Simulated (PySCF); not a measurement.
Species: CH6GeSe.
Bonds: C1–Ge2, Ge2–Se3. Hydrogens: H4, H5, H6 on C1; H7, H8 on Ge2; H9 on Se3.

Torsions of this conformer, `[CH3:1][GeH2:2][SeH:3]`: H–Se3–Ge2–C1 55°.

The closed-shell ground state was solved at several levels (PySCF, density fitting, gas phase). The structure is a single GFN2-xTB conformer in the gas phase; no vibrational or solvent corrections. The calculation is non-relativistic and has no spin–orbit coupling, an omission that weighs most on germanium and selenium.

```json
{"level": "CAM-B3LYP/def2-SVPD", "basis functions": "147", "total energy (Eh)": "-4519.9293", "HOMO (eV)": "-8.09", "LUMO (eV)": "0.65", "gap (eV)": "8.74", "dipole (D)": "1.74"}
{"level": "PBE0/pcSseg-1", "basis functions": "129", "total energy (Eh)": "-4519.2175", "HOMO (eV)": "-6.81", "LUMO (eV)": "0.31", "gap (eV)": "7.12", "dipole (D)": "1.77"}
```

Task: Estimate the row for B3LYP/pcJ-1 (pcSseg-1 on Ge, pcSseg-1 on Se), a basis of 169 functions; the other rows only guide the guess.

Result: Total energy -4519.9279 Eh, HOMO -6.52 eV, LUMO 0.07 eV, gap 6.59 eV, dipole 1.67 D.

Task: Over all these levels, which gives the widest orbital gap and which the narrowest?

Result: CAM-B3LYP/def2-SVPD (range-separated hybrid) has the widest, 8.74 eV, and B3LYP/pcJ-1 (pcSseg-1 on Ge, pcSseg-1 on Se) (global hybrid, 20 % exact exchange) the narrowest, 6.59 eV. Functional and basis both differ between the two, so the spread mixes both effects.

Task: How far do the dipole and the HOMO energy spread over the levels?

Result: The dipole runs from 1.67 to 1.77 D (mean 1.72 D) and the HOMO from -8.09 to -6.52 eV.

Cost: 3 timed runs behind this (inputs of 9 atoms) took 12 to 43 s of wall time each, on one thread of Arm Neoverse V1. For example: PBE0/pcSseg-1 NMR shielding, 12 s; TDDFT CAM-B3LYP/def2-SVPD, 23 s. This isn't a like-for-like benchmark. The hosts were shared, so the times are rough.
